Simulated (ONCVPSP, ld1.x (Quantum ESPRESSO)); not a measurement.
# Pseudopotentials across the periodic table

Generated with ld1.x 7.5 (TM, RRKJ, ultrasoft, PAW), atompaw 4.2 or ONCVPSP 4.0.1. The cutoff is in Ry: for ld1.x and atompaw files where the sum of valence levels is converged to 10 mRy in a Bessel basis, for ONCV files where the hardest occupied wave has 1 mHa per electron of residual kinetic energy. The error is the largest all-electron minus pseudo excitation energy over each file’s own four to seven test configurations (ionisations up to +4, promotions, holes and added fractions of an electron), all of which were solved. The labels leave out finer settings (local radius, basis sizes, second energies), which also bear on the numbers. Spin-polarised tests are not counted. The rows are a selection from randomly drawn settings: files with unsolved tests, undetermined cutoffs or missed reference levels are left out.

A true bound ghost makes a file unfit for plane-wave use even where its test errors are small: the radial tests pick states by their node count and pass the ghost by.

```tsv
element	potential	cutoff (Ry)	largest error (meV)	bound ghosts
Mg	ONCV, PBE, scalar-relativistic, rc 1.15/1.25/1.20 (spd), local smoothed, core correction no, reference 2s2 2p6 3s1 3p1, qcut 13.4/10.7/7.7, projectors 2/2/2	94	-0.7	none
Tc	ONCV, PW91, scalar-relativistic, rc 1.50/1.40/1.45 (spd), local smoothed, core correction no, reference 4s2 4p6 4d5.5 5s1.5, qcut 6.3/11/7.7, projectors 2/2/2	72	-3.0	none
Pd	ONCV, PBEsol, fully relativistic, rc 1.50/1.05/1.90 (spd), local smoothed, core correction no, reference 4s2 4p6 4d9.75, qcut 9.3/6.3/7.7, projectors 2/2/2	425	+134	none
Hf	ONCV, PBE, scalar-relativistic, rc 2.20/2.05/3.00 (spd), local smoothed, core correction yes, reference 5s2 5p6 5d2.5 6s1.5, qcut 4.9/7.2/5.6, projectors 2/2/2	20	+4.1	none
Os	ONCV, LDA (Perdew-Wang 92), scalar-relativistic, rc 1.80/1.85/1.65 (spd), local d, core correction yes, reference 5s2 5p6 5d7 6s1, qcut 5.4/7.1/5.8, projectors 2/1/0	32	-235	none
Hg	PAW, PBE, scalar-relativistic, rc 2.25/2.05/2.35 (spd), local smoothed, core correction yes, reference 5p6 5d10 6s1 6p0	25	-70	none
Hg	RRKJ, Wu–Cohen, fully relativistic, rc 2.00/1.75/2.25 (spd), local smoothed, core correction yes, reference 5s2 5p6 5d10 6s0 6p0	35	+5955	none
```

Fill in the row for Li: ONCV, PBEsol, non-relativistic, rc 1.20/1.05 (sp), local smoothed, core correction no, reference 1s2 2s1, qcut 12.3/8.5, projectors 2/2.

cutoff 82 Ry, largest error +852 meV, bound ghosts: none.

Fill in the row for Rn: ONCV, PBEsol, scalar-relativistic, rc 1.60/2.15/1.60 (spd), local s, core correction no, reference 5d10 6s2 6p6, qcut 3.9/4.1/10.3, projectors 0/2/1.

cutoff 120 Ry, largest error -26 meV, bound ghosts: none.

Fill in the row for Au: TM, PBE, scalar-relativistic, rc 1.65/1.15/1.40 (spd), local smoothed, core correction no, reference 5p6 5d9 6s2 6p0.

cutoff 140 Ry, largest error -111 meV, bound ghosts: s.

Time and hardware: 10 timed runs behind this took 2.6 to 6.5 s of wall time each (median 3.2 s), on one thread (processor not recorded).
